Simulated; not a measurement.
Values are calculated unless marked as measured or tabulated.
Trend from Sc2+ to Lr2+: ionisation energy by Delta-SCF between NIST ground configurations, and size. Code: a radial shooting solver on a logarithmic mesh with Libxc functionals. Model: scalar-relativistic Kohn-Sham, PBE, spin-unpolarised, spherical densities, finite nucleus; Fermi nuclear charge, rms radius of each element as measured or else 0.836 A^(1/3) + 0.57 fm.

\begin{tabular}{lrrrrrrrrr}
species & configuration & configuration of the ion & IE (eV) & NIST (eV) & kind & -e(HOMO) (eV) & outermost & <r> outermost (bohr) & r at 0.001 e/bohr^3 (bohr) \\ \hline
Sc2+ & [Ar] 3d1 & [Ar] & 24.870 & 24.757 & exp. & 17.912 (3d) & 3d & 1.57 & 3.11 \\
Lu2+ & [Xe] 4f14 6s1 & [Xe] 4f14 & 21.071 & 20.959 & exp. & 17.584 (6s) & 6s & 3.06 & 4.05 \\
Lr2+ & [Rn] 5f14 7s1 & [Rn] 5f14 & 21.845 & 21.80 & theory & 18.228 (7s) & 7s & 2.99 & 4.02 \\
\end{tabular}

Reference values: NIST Atomic Spectra Database (exp. = measured, semi-emp. = semi-empirical, theory = theoretical value adopted there). Spin polarisation and multiplet splitting are left out, so open shells lie too high by an amount that depends on their filling. Spin-orbit splitting is averaged out at the scalar-relativistic level.

Beside tabulated values, note that spin-unpolarised runs miss the spin-polarisation part of the exchange energy of open shells, and scalar-relativistic runs lack spin-orbit coupling.

Cost: 6 timed runs behind this needed 0.08 to 0.26 s of wall time each (median 0.21 s), on one thread (processor not recorded).
